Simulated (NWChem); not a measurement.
```tsv
	SMILES	formula	geometry optimised at
A	[SiH3][SiH]1[SiH2]O[SiH2]1	Si4H8O	PBE0/def2-SVP
B	FC([C@H]1OC=C1)F	C4H4F2O	PBE0/def2-SVP
C	FC1=C(OCC1)F	C4H4F2O	PBE0/def2-SVP
D	O=C1C[C@H](F)[C@@H]1F	C4H4F2O	PBE0/def2-SVP
```

Rank by solvation free energy in water, lowest first, as NWChem gives it at PBE0/def2-SVP with SMD on gas-phase geometries. Flexible species stand in one conformer each, which need not be the lowest.

D (-5.7 kcal/mol), B (-2.6 kcal/mol), C (-0.4 kcal/mol), A (1.9 kcal/mol)
